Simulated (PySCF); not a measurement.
Species: C₃H₇FSi.
Atom-mapped SMILES: `[CH2:1]=[CH:2][CH2:3][SiH2:4][F:5]` (hydrogens: H6, H7 on C1; H8 on C2; H9, H10 on C3; H11, H12 on Si4)

The same species was optimised twice, with GFN2-xTB and with PBE0-D3(BJ)/def2-SVP (PySCF), and the same property calculations (PySCF, gas phase) were run on both structures.

```json
{"coordinate": "Si4–H12 (Å)", "GFN2-xTB": "1.456", "PBE0-D3(BJ)/def2-SVP": "1.490", "change": "+0.034"}
{"coordinate": "Si4–H11 (Å)", "GFN2-xTB": "1.455", "PBE0-D3(BJ)/def2-SVP": "1.489", "change": "+0.034"}
{"coordinate": "C3–Si4 (Å)", "GFN2-xTB": "1.903", "PBE0-D3(BJ)/def2-SVP": "1.876", "change": "-0.027"}
{"coordinate": "C1–H6 (Å)", "GFN2-xTB": "1.078", "PBE0-D3(BJ)/def2-SVP": "1.095", "change": "+0.017"}
{"coordinate": "C1–H7 (Å)", "GFN2-xTB": "1.076", "PBE0-D3(BJ)/def2-SVP": "1.093", "change": "+0.017"}
{"coordinate": "Si4–F5 (Å)", "GFN2-xTB": "1.614", "PBE0-D3(BJ)/def2-SVP": "1.630", "change": "+0.016"}
{"coordinate": "C1=C2 (Å)", "GFN2-xTB": "1.321", "PBE0-D3(BJ)/def2-SVP": "1.336", "change": "+0.015"}
{"coordinate": "C2–H8 (Å)", "GFN2-xTB": "1.082", "PBE0-D3(BJ)/def2-SVP": "1.097", "change": "+0.015"}
{"coordinate": "C3–H10 (Å)", "GFN2-xTB": "1.092", "PBE0-D3(BJ)/def2-SVP": "1.102", "change": "+0.010"}
{"coordinate": "C3–H9 (Å)", "GFN2-xTB": "1.093", "PBE0-D3(BJ)/def2-SVP": "1.102", "change": "+0.009"}
{"coordinate": "C2–C3 (Å)", "GFN2-xTB": "1.489", "PBE0-D3(BJ)/def2-SVP": "1.496", "change": "+0.007"}
{"coordinate": "C2–C3–Si4 (°)", "GFN2-xTB": "112.1", "PBE0-D3(BJ)/def2-SVP": "108.0", "change": "-4.1"}
{"coordinate": "H11–Si4–H12 (°)", "GFN2-xTB": "114.3", "PBE0-D3(BJ)/def2-SVP": "110.7", "change": "-3.6"}
{"coordinate": "C3–Si4–F5 (°)", "GFN2-xTB": "106.5", "PBE0-D3(BJ)/def2-SVP": "109.9", "change": "+3.4"}
{"coordinate": "F5–Si4–H12 (°)", "GFN2-xTB": "104.6", "PBE0-D3(BJ)/def2-SVP": "107.9", "change": "+3.3"}
{"coordinate": "F5–Si4–H11 (°)", "GFN2-xTB": "105.1", "PBE0-D3(BJ)/def2-SVP": "107.8", "change": "+2.7"}
{"coordinate": "C3–Si4–H11 (°)", "GFN2-xTB": "112.5", "PBE0-D3(BJ)/def2-SVP": "109.9", "change": "-2.6"}
{"coordinate": "C2–C3–H9 (°)", "GFN2-xTB": "109.4", "PBE0-D3(BJ)/def2-SVP": "111.9", "change": "+2.5"}
{"coordinate": "C3–Si4–H12 (°)", "GFN2-xTB": "112.8", "PBE0-D3(BJ)/def2-SVP": "110.6", "change": "-2.2"}
{"coordinate": "C1–C2–C3–Si4 (°)", "GFN2-xTB": "-108", "PBE0-D3(BJ)/def2-SVP": "-90", "change": "+18"}
{"coordinate": "C2–C3–Si4–F5 (°)", "GFN2-xTB": "-179", "PBE0-D3(BJ)/def2-SVP": "-174", "change": "+5"}
```

Rotational constants: A = 13097, B = 1690, C = 1638 MHz (GFN2-xTB) against A = 12459, B = 1777, C = 1699 MHz (PBE0-D3(BJ)/def2-SVP). Point groups within 0.08 Å: C1 and C1.

On the GFN2-xTB structure: C1s of C1 (eV) 290.13 [delta-SCF UKS SCAN, pcX-2 on the ionised atom, pcseg-1 elsewhere, spin-free X2C]; C1s of C2 (eV) 290.81 [delta-SCF UKS SCAN, pcX-2 on the ionised atom, pcseg-1 elsewhere, spin-free X2C]; C1s of C3 (eV) 290.57 [delta-SCF UKS SCAN, pcX-2 on the ionised atom, pcseg-1 elsewhere, spin-free X2C]; Si1s of Si4 (eV) 1847.64 [delta-SCF UKS SCAN, pcX-2 on the ionised atom, pcseg-1 elsewhere, spin-free X2C]; Si2p of Si4 (eV) 107.99 [delta-SCF UKS SCAN, pcX-2 on the ionised atom, pcseg-1 elsewhere, spin-free X2C]; F1s of F5 (eV) 692.08 [delta-SCF UKS SCAN, pcX-2 on the ionised atom, pcseg-1 elsewhere, spin-free X2C].

Question: What do these properties become on the PBE0-D3(BJ)/def2-SVP structure?

Answer: 
```
        property                                                                            level  on GFN2-xTB  on PBE0-D3(BJ)/def2-SVP  change
  C1s of C1 (eV)  delta-SCF UKS SCAN, pcX-2 on the ionised atom, pcseg-1 elsewhere, spin-free X2C       290.13                   290.28   +0.15
  C1s of C2 (eV)  delta-SCF UKS SCAN, pcX-2 on the ionised atom, pcseg-1 elsewhere, spin-free X2C       290.81                   290.95   +0.14
  C1s of C3 (eV)  delta-SCF UKS SCAN, pcX-2 on the ionised atom, pcseg-1 elsewhere, spin-free X2C       290.57                   290.69   +0.12
Si1s of Si4 (eV)  delta-SCF UKS SCAN, pcX-2 on the ionised atom, pcseg-1 elsewhere, spin-free X2C      1847.64                  1847.69   +0.05
Si2p of Si4 (eV)  delta-SCF UKS SCAN, pcX-2 on the ionised atom, pcseg-1 elsewhere, spin-free X2C       107.99                   108.02   +0.03
  F1s of F5 (eV)  delta-SCF UKS SCAN, pcX-2 on the ionised atom, pcseg-1 elsewhere, spin-free X2C       692.08                   692.11   +0.03
```

The heavy atoms differ by 0.139 Å rms after alignment. Among all bonds Si4–H11 and Si4–H12 change most and about equally (+0.034 Å). Changes are differences of the printed values. Neither structure is proved a minimum here.

The values belong to the conformer `[CH2:1]=[CH:2][CH2:3][SiH2:4][F:5]`: C1–C2–C3–Si4 -90°, C2–C3–Si4–F5 -174°.

Cost: 3 timed runs behind this (inputs of 12 atoms) took 37 to 82 s of wall time each, on one thread of Arm Neoverse N1 or Arm Neoverse V1. Among them: PBE0-D3(BJ)/def2-SVP geometry optimisation, 54 s. The hosts were shared with other jobs, which can slow a run.
